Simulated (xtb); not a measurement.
H₅O₄Si (SMILES O[Si](O)(O)[OH2+]), charge +1, singlet, geometry from GFN2-xTB; GFN2-xTB in xtb.

A correct input:

The xtb input:
```
$ xtb mol.xyz --gfn 2 --chrg 1 --uhf 0 --json

# file mol.xyz
10

O      0.42300775    -0.34215206     1.57256308
Si     0.20866731    -0.06562924     0.02728980
O      0.05846469    -1.24648912    -1.02696932
O      0.88574575     1.28293584    -0.46060890
O     -1.56857171     0.38716528    -0.10415051
H      0.19299341    -1.12049991     2.07780759
H      0.74771201    -1.73532224    -1.47075513
H      1.58940578     1.76807453    -0.03392037
H     -1.81823817     1.30180993     0.09082315
H     -2.02238704     0.05306761    -0.89268722
```

It converges to -20.27908 Eh.

Edit:
```diff
-Si     0.20866731    -0.06562924     0.02728980
+Si    0,20866731   -0.06562924    0.02728980
```

Q: What does the program do after this edit?

A: A coordinate of atom 2 has a decimal comma. The run ends without an error, but with the wrong result: -20.26089 Eh against -20.27908 Eh for the correct input (11.41 kcal/mol). Signs: gap 8.88 eV in place of 9.11 eV; gradient norm 0.130 Eh/bohr in place of 0.000 Eh/bohr.

Edit:
```diff
-$ xtb mol.xyz --gfn 2 --chrg 1 --uhf 0 --json
+$ xtb mol.xyz --gfn 2 --json
+# file .CHRG
+2
+
```

Q: What happens when this is run?

A: A .CHRG file left from another job sets the charge, as no --chrg was typed. The run ends without an error, but with the wrong result: -19.49841 Eh against -20.27908 Eh for the correct input (489.9 kcal/mol). Signs: gap 9.58 eV in place of 9.11 eV; gradient norm 0.053 Eh/bohr in place of 0.000 Eh/bohr.

Edit:
```diff
 # file mol.xyz
-10
+9
```

Q: What happens when this is run?

A: The first line of the XYZ file counts one atom too few. The run ends without an error, but with the wrong result: -19.63826 Eh against -20.27908 Eh for the correct input (402.1 kcal/mol). Signs: gap 9.29 eV in place of 9.11 eV; gradient norm 0.064 Eh/bohr in place of 0.000 Eh/bohr.

Edit:
```diff
-O      0.42300775    -0.34215206     1.57256308
-Si     0.20866731    -0.06562924     0.02728980
-O      0.05846469    -1.24648912    -1.02696932
-O      0.88574575     1.28293584    -0.46060890
-O     -1.56857171     0.38716528    -0.10415051
-H      0.19299341    -1.12049991     2.07780759
-H      0.74771201    -1.73532224    -1.47075513
-H      1.58940578     1.76807453    -0.03392037
-H     -1.81823817     1.30180993     0.09082315
-H     -2.02238704     0.05306761    -0.89268722
+O     0.79936880   -0.64657369    2.97171353
+Si    0.39432407   -0.12402129    0.05157025
+O     0.11048225   -2.35552305   -1.94069075
+O     1.67381688    2.42439737   -0.87042467
+O    -2.96417094    0.73163634   -0.19681594
+H     0.36470469   -2.11743795    3.92648728
+H     1.41297092   -3.27928377   -2.77932439
+H     3.00354163    3.34117663   -0.06410021
+H    -3.43597217    2.46006423    0.17163088
+H    -3.82175762    0.10028325   -1.68693436
```

Q: What does the program do after this edit?

A: Coordinates in bohr were typed where the program reads ångström. The run ends without an error, but with the wrong result: -18.95993 Eh against -20.27908 Eh for the correct input (827.8 kcal/mol). Signs: gap 0.02 eV in place of 9.11 eV; gradient norm 0.219 Eh/bohr in place of 0.000 Eh/bohr.
